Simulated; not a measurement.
The gradient vanishes at this geometry of SH4.

```xyz
5

S      0.0000     0.0000    -0.3854
H      0.0000     0.0000     0.9540
H      1.6102     0.0000    -0.1896
H     -0.8052     1.3944    -0.1896
H     -0.8052    -1.3944    -0.1896
```
Charge 0, spin multiplicity 1.

Minimum or saddle, according to PBE/def2-TZVP, restricted as run?

Saddle of order 2, 768i, 768i cm⁻¹. Modes (cm⁻¹): 768i, 768i, 901, 901, 1079, 1338 (the lowest ones). The lowest imaginary mode moves mainly H3, H4, H5. Stepping along it and relaxing lowers the energy by 38.6 kcal/mol: the bonds are kept, in a shape that is four-coordinate with largest angles of 156° and 156° (that point against this one: H–S 1.41 against 1.34/1.62 Å; sorted bond angles differing by up to 37°), and the point group is then C4v (minimum).
